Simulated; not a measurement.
Reactions of C3H7NSe (`C[Se]CC=N`).

Calculated with an electronic-structure code (gas phase, PBE0-D4/def2-TZVP geometries, no zero-point term in ΔE). CCSD(T)/CBS is the MP2 limit (def2-TZVPP, def2-QZVPP) plus CCSD(T) − MP2 in def2-TZVPP, frozen cores. This one scheme is used for every species. Functionals use def2-TZVPP. B3LYP here is the variant with VWN-RPA as its local correlation; programs differ in this. Elements past krypton have def2 core potentials. For As, Se, Sn, Te outer-core shells are correlated without core-valence functions, which leaves a few kJ/mol of doubt a bond. Scalar relativity is left out up to krypton. Each species was taken in one conformer, which may not be the lowest.

```csv
reaction,B2PLYP (eV),CCSD/CBS(def2) (eV),B3LYP-D4 (eV),PBE-D4 (eV),CCSD(T)/CBS(def2) (eV)
`C[Se]CC=N` + CH₃NH₂ → `CNC=N` + `C[Se]C`,-0.37,-0.25,-0.38,-0.39,-0.24
`C[Se]CC=N` + `C[O][SnH3]` → `C[O][SnH2][Se]C` + `CC=N`,-1.27,-1.32,-1.29,-1.25,-1.31
`C[Se]CC=N` + H–F → `N=CCF` + `C[SeH]`,0.43,0.56,0.43,0.50,0.62
`C[Se]CC=N` + HCl → `N=CCCl` + `C[SeH]`,0.26,0.31,0.27,0.28,0.33
`C[Se]CC=N` + `[AsH3]` → `C[Se][AsH2]` + `CC=N`,-0.78,-0.73,-0.79,-0.76,-0.71
`C[Se]CC=N` + `[BH2][AlH2]` → `C[Se][BH][AlH2]` + `CC=N`,-1.59,-1.54,-1.57,-1.66,-1.57
`C[Se]CC=N` + CH₄ → `CC[Se]C` + `C=N`,0.35,0.33,0.39,0.43,0.36
`C[Se]CC=N` + `[SiH3][TeH]` → `N=C[Te][SiH3]` + `C[Se]C`,0.02,0.11,0.01,-0.04,0.07
```

Largest T1 diagnostic: 0.014, for `N=C[Te][SiH3]`.

Wall times of runs on species here (2 to 13 atoms): PBE-D4/def2-TZVPP single point (21 runs), 0.2 to 3 s each on 2 to 4 threads, plus one NVIDIA H100 GPU for one of the runs; PBE0-D4/def2-TZVP vibrational analysis (17 runs), 1.2 s to 2.8 min each on 2 to 4 threads. They ran on various AMD EPYC, Arm Neoverse and Intel Xeon processors (where recorded). Some hosts and some GPUs were shared, so the times are rough. The program was a development build.
